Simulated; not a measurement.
The same redistribution along the group B, Al, Ga, In.

Isolated molecules relaxed with PBE0-D4/def2-TZVP; ΔE leaves out vibrations. CCSD(T)/CBS is the MP2 limit (def2-TZVPP, def2-QZVPP) plus CCSD(T) − MP2 in def2-TZVPP, frozen cores. DFT in def2-TZVPP. def2 core potentials past Kr. For Ga, In outer-core shells are correlated without core-valence functions, which leaves a few kJ/mol of doubt a bond. Scalar relativity is left out up to krypton. One conformer a species, not always the lowest.

```
                                                                             reaction  CCSD(T)/CBS(def2) (kJ/mol)
                  `[SiH3]OB(Cl)Cl` + `C[SiH2]CC=S` → `[SiH3][SiH2]CC=S` + `COB(Cl)Cl`                         179
`[SiH3][O][Al]([Cl])[Cl]` + `C[SiH2]CC=S` → `[SiH3][SiH2]CC=S` + `C[O][Al]([Cl])[Cl]`                         207
`[SiH3][O][Ga]([Cl])[Cl]` + `C[SiH2]CC=S` → `[SiH3][SiH2]CC=S` + `C[O][Ga]([Cl])[Cl]`                           ?
`[SiH3][O][In]([Cl])[Cl]` + `C[SiH2]CC=S` → `[SiH3][SiH2]CC=S` + `C[O][In]([Cl])[Cl]`                         202
```

Question: Fill in the missing values. (Estimate.)

Answer: the program gave: `[SiH3][O][Ga]([Cl])[Cl]` + `C[SiH2]CC=S` → `[SiH3][SiH2]CC=S` + `C[O][Ga]([Cl])[Cl]`: +197.1 kJ/mol.

Largest T1 diagnostic: 0.016, for `[SiH3][SiH2]CC=S`.

Wall-clock times of runs on species here: CCSD(T)/def2-TZVPP single point (10 runs), 2.5 s to 6 min each. They ran on 2 to 4 threads of various AMD EPYC, Arm Neoverse and Intel Xeon processors (where recorded), plus one NVIDIA H100 GPU for one of the runs. Some shared hosts and GPUs; development build.
